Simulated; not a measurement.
An input meant for the cluster NbS₄ (charge 0, doublet).

```yaml
crystal:
  periodic: [false, false, false]
  atoms:
    - {symbol: Nb, position_ang: [-0.468291, 0.388948, 0.701502]}
    - {symbol: S, position_ang: [-0.944283, -1.295810, -0.892223]}
    - {symbol: S, position_ang: [1.809254, 0.299441, 0.061448]}
    - {symbol: S, position_ang: [-1.356727, 2.254063, 0.146869]}
    - {symbol: S, position_ang: [0.960057, -1.646641, -0.017595]}
basis:
  gaussian: {orbitals: ANO-RCC-VTZP, final_grid: {core_spheres: 1, valence_spheres: 1, degree: 5}}
magnetization: {spin_polarized: true, initial_magnetization: 1}
hamiltonian: {xc: {name: wB97M-V}}
scf: {omitted_lower_state_checks: [starts]}
```

```sh
$ dft run in.yaml --threads 4 --pin off --events-out ev --progress --plain --max-ram 4787MiB
```

Shortened log:

```
Functional definition: wB97M-V
1400 factors; integrals over basis functions are off by at most 1.1e-3 eV
339 factors; integrals over basis functions are off by at most 3.0e-5 eV
mean field evaluation 1: about -147383.2749 eV, gradient 2.1e1 eV
mean field evaluation 2: about -147378.2432 eV, gradient 4.3e1 eV
mean field evaluation 4: about -147386.1618 eV, gradient 3.4e0 eV
mean field evaluation 8: about -147360.8407 eV, gradient 4.5e1 eV
mean field evaluation 16: about -147365.0857 eV, gradient 4.9e-2 eV
mean field -147365.08588923 eV, -5415.5670187865 hartree, gradient 5.5e-5 eV, S^2 0.755218; 0 other end points of the search recorded, 0 dependent functions left out
reference -147365.08609590 eV, -5415.5670263813 hartree; 53, 52 occupied and 151, 152 virtual orbitals, 1400 factors
Total energy: -147365.08609590 eV, -5415.5670263813 hartree
Relativity: scalar
Checks for a lower state left out: starts
```

In this input the integration grid is far too coarse. Self-consistency was reached. The result belongs to that input, not to the species as meant.

DK, ANO-RCC and x2c sets are all-electron and run with scalar relativity unless a key says otherwise.

The run behind this (5 atoms in its input) took 39 s (wall time) on 4 threads of Arm Neoverse V2. The host was shared, so the time is rough. The program was a development build.
